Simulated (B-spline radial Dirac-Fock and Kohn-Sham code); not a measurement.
# The free lawrencium atom: differential elastic cross section for electrons at 3 keV

These are calculated numbers from a radial atomic solver; the model is relativistic (Dirac) partial waves in the static field of the Dirac-Fock atom with Furness-McCarthy exchange, without polarisation or absorption potentials.

```
θ (°)  dσ/dΩ (a₀²/sr)  Sherman function
    0             552             0.000
    1             449             0.000
    2             273             0.000
    3             153             0.000
    5            56.1            -0.001
    7            25.7            -0.001
   10            9.63            -0.001
   15            2.91             0.006
   20            1.38             0.017
   25           0.789             0.017
   30           0.488            -0.005
   40           0.225            -0.080
   50           0.139            -0.030
   60          0.0989             0.139
   70          0.0618             0.234
   80          0.0321             0.022
   90          0.0276            -0.420
  100          0.0494            -0.231
  110          0.0705            -0.009
  120          0.0595             0.163
  130          0.0202             0.472
  140         0.00508            -0.455
  150          0.0745            -0.237
  160           0.232            -0.108
  170           0.401            -0.045
  180           0.474             0.000
```

Task: What integrated cross sections go with this distribution?

Result: The total elastic cross section is 7.80 a₀², the first transport cross section 1.02 a₀² and the second, weighted with (3/2) sin²θ, 1.06 a₀². The mean deflection is ⟨1 − cos θ⟩ = 0.130, and 5.5 % of the collisions scatter beyond 90°.

On this grid of angles the cross section has minima near 90°, 140°.
